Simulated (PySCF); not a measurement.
## ¹⁷O chemical shifts

Level of theory: shielding tensors at PBE0/pcSseg-1 (GIAO), coordinates at the GFN2-xTB level, in PySCF (non-relativistic Hamiltonian, no solvent, averaged over atoms made equivalent by symmetry, fast rotation or ring inversion, single conformer).

Shieldings were converted by a linear fit to measured shifts: ¹⁷O: δ = 266.70 − 0.911σ (rms 10.7 ppm, 155 shifts, 12.2 ppm with the 3 outliers that the fit left out vs liquid water, solution or neat liquid). A few per cent of atoms miss by over 2 rms, more outside the fitted compound classes.

Task: Give the ¹⁷O shifts of `C=C[C@H]1CC(=O)[SiH2]C1=O`, `COC1=C(C)C=C([SiH3])[P@H]1=O`, `[SiH3]O[SiH]1OCCCO1`, `C#CCC(=O)O[SiH2]C=C`, `CC1=C[P@](=O)(CO)C=C1[SiH3]`, `COC(=O)C1=CC=C[SiH2]1`.

Result: 
```csv
compound,environment,δ (ppm)
[CH2:1]=[CH:2][C@H:3]1[CH2:4][C:5](=[O:6])[SiH2:7][C:8]1=[O:9],O6: carbonyl oxygen,754.2
[CH2:1]=[CH:2][C@H:3]1[CH2:4][C:5](=[O:6])[SiH2:7][C:8]1=[O:9],O9: carbonyl oxygen,711.1
[CH3:1][O:2][C:3]1=[C:4]([CH3:5])[CH:6]=[C:7]([SiH3:8])[P@H:9]1=[O:10],O2: ether oxygen,70.5
[CH3:1][O:2][C:3]1=[C:4]([CH3:5])[CH:6]=[C:7]([SiH3:8])[P@H:9]1=[O:10],O10: P=O oxygen,25.0
[SiH3:1][O:2][SiH:3]1[O:4][CH2:5][CH2:6][CH2:7][O:8]1,"O4/8: oxygen bonded to C, Si, in a 6-membered ring (×2)",16.0
[SiH3:1][O:2][SiH:3]1[O:4][CH2:5][CH2:6][CH2:7][O:8]1,O2: oxygen bonded to 2 Si,8.6
[CH:1]#[C:2][CH2:3][C:4](=[O:5])[O:6][SiH2:7][CH:8]=[CH2:9],O5: carbonyl oxygen,383.1
[CH:1]#[C:2][CH2:3][C:4](=[O:5])[O:6][SiH2:7][CH:8]=[CH2:9],"O6: oxygen bonded to C, Si",141.7
[CH3:1][C:2]1=[CH:3][P@:4](=[O:5])([CH2:6][OH:7])[CH:8]=[C:9]1[SiH3:10],O5: P=O oxygen,6.5
[CH3:1][C:2]1=[CH:3][P@:4](=[O:5])([CH2:6][OH:7])[CH:8]=[C:9]1[SiH3:10],O7: alcohol oxygen,-34.1
[CH3:1][O:2][C:3](=[O:4])[C:5]1=[CH:6][CH:7]=[CH:8][SiH2:9]1,O4: ester carbonyl oxygen,316.7
[CH3:1][O:2][C:3](=[O:4])[C:5]1=[CH:6][CH:7]=[CH:8][SiH2:9]1,O2: ester alkoxy oxygen,134.4
```

Time and hardware: 6 timed runs behind this (PBE0/pcSseg-1 NMR shielding; inputs of 17 to 21 atoms) took 69 s to 2.1 min of wall time each (median 98 s), on one thread of various AMD EPYC, Arm Neoverse and Intel Xeon processors (where recorded). Some hosts were shared, so the times are rough.
